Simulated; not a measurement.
Ideal-gas functions of BClGaH$_{3}$ (`Cl[BH][GaH2]`) at 600 K and 1 bar, from a frequency run at PBE0-D4/def2-TZVP.

Molar mass 119.01 g/mol, point group Cs (symmetry number 1), electronic degeneracy 1, moments of inertia 17.003, 274.708, 284.463 u Å². Harmonic wavenumbers (cm⁻¹, unscaled): 122, 158, 322, 455, 600, 716, 752, 838, 1037, 1950, 1951, 2614.

Use S(trans) = R[1.5 ln M + 2.5 ln T − 1.1517]; rotational temperatures θ = 24.2544 K / I; S(rot) = R[ln(√π/σ · √(T³/θAθBθC)) + 1.5]; for each mode x = 1.438777 ν̃/T, S = R[x/(eˣ − 1) − ln(1 − e⁻ˣ)] and H = RT x/(eˣ − 1); 1 cm⁻¹ = 0.0119627 kJ/mol; R = 8.31446 J/(mol·K).

By hand: the entropy, in J/(mol·K).

Translation 183.0. Rotation: θ = 1.4265, 0.0883, 0.0853 K, giving 115.9. Vibration, mode by mode: 18.56, 16.43, 10.67, 7.99, 5.97, 4.77, 4.45, 3.78, 2.60, 0.44, 0.44, 0.11, in all 76.2. Electronic 0.0. Sum 375.1 J/(mol·K).

By hand: H − E and G − E in kJ/mol, counted from the electronic energy.

Zero-point energy ½ × 11515 × 0.0119627 = 68.9; thermal vibration 23.5; translation, rotation and pV give 4 RT = 20.0. H − E = 112.4 kJ/mol, and G − E = 112.4 − 600 × 375.1/1000 = -112.7 kJ/mol.

Vibration gives 20 % of the entropy, 18.6 J/(mol·K) of it from the mode under 150 cm⁻¹: soft modes count most, and the harmonic formula is weakest for them.

Wall-clock times of runs on this molecule (6 atoms): PBE0-D4/def2-TZVP relaxation, 18 s; PBE0-D4/def2-TZVP vibrational analysis, 61 s. They ran on 2 threads of Arm Neoverse V1. The hosts were shared, and the program was a development build.
